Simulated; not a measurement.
Reaction (formal exchange of groups at a B–C bond): `BCB(N)[SiH3]` + `C=C` → `C=CB(N)[SiH3]` + `BC`

Program: an electronic-structure code. Geometries: PBE0-D4/def2-TZVP. ΔE: electronic, gas phase. CCSD(T)/CBS is the MP2 limit (def2-TZVPP, def2-QZVPP) plus CCSD(T) − MP2 in def2-TZVPP, frozen cores. This one scheme is used for every species. DFT in def2-TZVPP. One conformer a species, not always the lowest.

| level | ΔE (eV) |
| --- | --- |
| PBE-D4 | 0.04 |
| r2SCAN-D4 | 0.03 |
| PBE | 0.02 |
| r2SCAN | 0.03 |
| MP2/def2-TZVPP | 0.04 |
| SCS-MP2/def2-TZVPP | 0.02 |
| CCSD(T)/def2-TZVPP | 0.04 |
| SCS-MP2/def2-QZVPP | 0.02 |

What does CCSD(T)/CBS give? (An estimate is asked.)

The calculation gave: +0.04 eV. The listed levels differ from it by 0.00, -0.01, -0.02, -0.01, 0.00, -0.02, 0.00, -0.02 eV.

Largest T1 diagnostic among the species: 0.013.

In def2-TZVPP, CCSD(T) changes the Hartree–Fock value by +0.10 eV (the triples alone add +0.01 eV) and MP2 changes it by +0.10 eV.

CCSD(T)/CBS has its own doubt, a few kJ/mol and more with outer-core shells, so smaller differences from it don't rank the levels.

Wall times of runs on species here (6 to 14 atoms): PBE-D4/def2-TZVPP single point (4 runs), 0.65 to 3 s each; CCSD(T)/def2-TZVPP single point (4 runs), 2.7 s to 2.3 min each. They ran on 2 to 4 threads of various AMD EPYC and Intel Xeon processors (where recorded). Some hosts were shared, so the times are rough. The program was a development build.
